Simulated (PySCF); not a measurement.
Compound: C₂HClN₂Se.
Z-matrix (Å and degrees, PBE0-D3(BJ)/def2-SVP geometry), rows numbered from 1:
```
Cl
C   1  1.7182
C   2  1.4486  1  121.04
N   3  1.2983  2  115.77  1   179.99
Se  4  1.8022  3  107.24  2    -0.01
N   2  1.2941  1  121.55  3   179.99
H   3  1.0943  2  123.27  1    -0.03
```

Computed, not measured: MP2 and CCSD/aug-cc-pVDZ in PySCF, restricted Hartree–Fock reference, 18 core orbitals frozen, non-relativistic, gas phase, PBE0-D3(BJ)/def2-SVP geometry.

E(HF) = -3044.51054 Eh.

How large is the problem?

164 basis functions and 78 electrons; 18 orbitals frozen, which leaves o = 21 correlated occupied and v = 125 virtual orbitals. That is o·v = 2625 singles and o·v(o·v + 1)/2 = 3446625 distinct closed-shell doubles amplitudes before symmetry; the costliest CCSD step grows as o²v⁴ = 1.1 × 10^11.

What are the MP2 and CCSD correlation energies?

MP2 -0.9046 Eh and CCSD -0.9207 Eh, which gives totals of -3045.41517 and -3045.43125 Eh. That is 0.597 eV for each correlated electron at CCSD (2417 kJ/mol in all, 0.030 % of the total energy); MP2 gives 98.3 % of the CCSD value.

What is the T1 diagnostic?

0.0154, below the customary warning level of 0.02. It is the norm of the spatial-orbital singles amplitudes over the root of the number of correlated electrons, so the norm is 0.100.

How does correlation change the dipole moment?

HF gives 0.87 D and CCSD (unrelaxed density) 0.72 D, a change of -0.15 D; the two vectors are 27° apart.

No triples correction and no basis-set extrapolation were made.

The PySCF run behind this (7 atoms in its input) needed 11 min of wall time on one thread (processor not recorded).
